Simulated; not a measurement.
(ClBe-mu-Me)2 (C2H6Be2Cl2), relaxed as a singlet with RKS PBE-D4/def2-SVP, starting from the GFN2-xTB geometry. Force threshold 0.02 eV/Å.

Start:

```xyz
12

Be    0.706   -0.533    0.524
Be   -0.790    0.657    0.085
C    -1.007   -1.251   -0.081
C     1.057    1.176   -0.292
Cl    1.856   -1.442    1.583
Cl   -2.123    1.840    0.391
H    -1.728   -1.051   -0.879
H    -0.401   -2.050   -0.518
H    -1.587   -1.735    0.699
H     1.482    1.920    0.376
H     1.918    0.713   -0.781
H     0.616    1.755   -1.108
```

```tsv
step	energy (eV)	largest force component (eV/Å)	SCF passes
1	-27999.1181	1.455	17
2	-27999.4344	0.965	18
3	-27999.4893	0.233	18
4	-27999.4932	0.038	18
5	-27999.4938	0.023	18
6	-27999.4943	0.008	18
7	-27999.4945	0.007	18
```

Force components are those of the run's own axes.

End:

```
atom   x (Å)   y (Å)   z (Å)
 Be1   0.727  -0.575   0.411
 Be2  -0.777   0.651  -0.024
  C3  -0.944  -1.173  -0.040
  C4   0.980   1.118  -0.242
 Cl5   1.965  -1.522   1.449
 Cl6  -2.184   1.856   0.246
  H7  -1.673  -0.938  -0.851
  H8  -0.352  -2.018  -0.467
  H9  -1.529  -1.590   0.803
 H10   1.358   1.849   0.500
 H11   1.876   0.632  -0.698
 H12   0.554   1.710  -1.087
```

By distances, no bond broke or formed. The bond that changes most is Be2–C4, from 1.95 to 1.83 Å (atoms count from 1).

The force fell under the threshold at step 6, but the optimiser went on. No frequencies were taken in this run, so the end may be a saddle point.

It took 8 s on 4 threads of Arm Neoverse V1 on a shared host.
